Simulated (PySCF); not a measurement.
Effect of structural changes

Method: PySCF, TDA BHandHLYP/def2-SVP excited states, vertical, gas phase. Geometry: GFN2-xTB.

Each molecule in one low-energy conformer.

Question: How does the vertical S1–T1 gap change along this series?
- O=Cc1c2ccccc2c([SiH3])c2ccccc12 (H replaced by SiH3)
- C#Cc1c2ccccc2c(C=O)c2ccccc12 (H replaced by ethynyl)
- Cc1c2ccccc2c(C=O)c2ccccc12 (H replaced by CH3)
- O=Cc1c2ccccc2c(F)c2ccccc12 (H replaced by F)

Answer: 
```
                       molecule  S1 (eV)    S1 from  f(S1)  T1 (eV)    T1 from  S1 − T1 (eV)  S0–T1 spin-orbit coupling (cm⁻¹)  S1–T1 spin-orbit coupling (cm⁻¹)
O=Cc1c2ccccc2c([SiH3])c2ccccc12     3.46  HOMO→LUMO  0.239     1.81  HOMO→LUMO          1.65                              0.79                              0.14
   C#Cc1c2ccccc2c(C=O)c2ccccc12     3.33  HOMO→LUMO  0.315     1.68  HOMO→LUMO          1.65                              0.59                              0.25
     Cc1c2ccccc2c(C=O)c2ccccc12     3.53  HOMO→LUMO  0.236     1.85  HOMO→LUMO          1.68                              0.75                              0.14
     O=Cc1c2ccccc2c(F)c2ccccc12     3.59  HOMO→LUMO  0.212     1.90  HOMO→LUMO          1.69                              0.56                              0.29
```
The vertical S1–T1 gap is lowest for C#Cc1c2ccccc2c(C=O)c2ccccc12 and highest for O=Cc1c2ccccc2c(F)c2ccccc12.

Cost: 4 timed runs behind this (inputs of 26 to 29 atoms) took 2.2 to 4.3 min of wall time each, on one thread of Arm Neoverse V1 or Arm Neoverse V2. The hosts were shared with other jobs.
